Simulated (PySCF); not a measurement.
Gas-phase XPS of phosphorus bromide difluoride, computed

Species: phosphorus bromide difluoride, BrF₂P.
Structure used (PBE0-D3(BJ)/def2-SVP), in Å, numbered top down from 1:
```
atom  x, y, z in Å
F1    -0.605   -0.370   -1.288
P2    -0.501    0.439    0.089
F3    -0.588   -0.822    1.070
Br4    1.702    0.766    0.130
```

The calculation used PySCF 2.14.0, delta-SCF UKS SCAN, pcX-2 on the ionised atom, pcseg-1 elsewhere, spin-free X2C. These are vertical core ionisation energies against the vacuum level, from separate self-consistent calculations with and without the core hole.

Task: List the computed XPS lines with their assignment.

Result: 
```json
{"atom(s)": "F1/F3", "bonded to": "P", "level": "F 1s", "binding energy (eV)": "693.56", "count": "2"}
{"atom(s)": "P2", "bonded to": "2 F and Br", "level": "P 1s", "binding energy (eV)": "2155.00", "count": "1"}
```

Task: Which photon energy gives electrons from P 1s of P2 a kinetic energy of 50 eV, and what is their de Broglie wavelength?

Result: hν = 2155.00 + 50 = 2205.00 eV, recoil neglected; λ = 12.264 Å/√(E/eV) = 1.73 Å.

Task: Give the binding energy of P 1s of P2 in hartree and in kJ/mol.

Result: 2155.00 eV = 79.1948 Eh = 207926 kJ/mol.

The first atom of each set that the bonding makes equivalent was ionised and stands for the set. Not every level is listed. No level of bromine is listed. Geometry: PBE0-D3(BJ)/def2-SVP; no solvent, vibrations or thermal averaging.

The run took 10 s wall on Arm Neoverse N1, one thread, shared host with 64 logical CPUs at a one-minute load of 63, and the process peaked at 0.34 GiB of memory.
